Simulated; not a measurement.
Two structures of CH$_{5}$AlCl$_{2}$O, singlet, reached by relaxing down either side of one saddle point (PBE0-D4/def2-TZVP). Energies are electronic, without zero-point energy. Program: an electronic-structure code. Basis: def2-TZVPP and def2-QZVPP. Cores are frozen in the correlated methods. Extrapolation: Hartree–Fock as exp(−7.88 √X), correlation as X^−2.97. First:

Al1  (-0.542, 0.577, -0.126)
C2  (1.363, 0.352, -0.424)
Cl3  (-1.900, 0.046, -1.694)
Cl4  (-1.199, 2.187, 1.075)
H5  (-0.290, -1.614, 1.176)
O6  (-1.010, -1.009, 0.967)
H7  (1.749, 1.174, -1.033)
H8  (1.931, 0.364, 0.512)
H9  (1.599, -0.575, -0.957)
H10  (-1.701, -1.503, 0.504)
(Å)

Second:

Al1  (-1.321, 0.380, 0.106)
C2  (1.500, -0.017, -0.176)
Cl3  (-1.795, 0.451, -1.927)
Cl4  (-0.960, 2.147, 1.139)
H5  (0.885, -0.594, 0.523)
O6  (-1.570, -1.029, 0.994)
H7  (0.917, 0.489, -0.953)
H8  (2.063, 0.728, 0.381)
H9  (2.167, -0.716, -0.679)
H10  (-1.886, -1.837, 0.593)
(Å)

(1) Which bonds change from the first to the second?

(2) Give the saddle point's structure and its height above each. (To be estimated.)

No T1 diagnostic of these runs exceeds 0.010.

Results:

(1) CH₃AlCl₂ ([CH3][Al]([Cl])[Cl]) + H₂O → AlHCl₂O ([OH][Al]([Cl])[Cl]) + CH₄; bonds formed: C2–H5; dative contacts that become bonds: Al1–O6; bonds broken: Al1–C2, H5–O6.

(2) By the calculation: 23.09 kcal/mol above the first and 33.04 kcal/mol above the second (CCSD(T) at an estimated basis limit (MP2 extrapolated from triple and quadruple zeta, plus CCSD(T) − MP2 in triple zeta)).
Al1  (-0.830, 0.563, -0.006)
C2  (1.187, 0.052, -0.191)
Cl3  (-1.881, 0.425, -1.823)
Cl4  (-1.076, 2.289, 1.148)
H5  (0.193, -0.836, 0.415)
O6  (-0.905, -1.027, 0.896)
H7  (1.252, 0.596, -1.143)
H8  (1.760, 0.595, 0.561)
H9  (1.709, -0.888, -0.403)
H10  (-1.408, -1.769, 0.547)
(Å)

The step is the kind of ligand exchange by which a precursor binds to a hydroxyl group, or is hydrolysed, in atomic layer deposition of oxides.

Labels in which every atom is bracketed show which atoms are joined, not bond orders.

For scale, one of the runs: CCSD(T)/def2-TZVPP, 258 basis functions, launched by `dft run in.yaml --threads 8 --pin off --events-out ev --progress --plain --max-ram 19148MiB`. The run took 100 s on 8 CPU threads of an Intel Xeon (shared host), with 5.6 GiB of host memory at its peak.
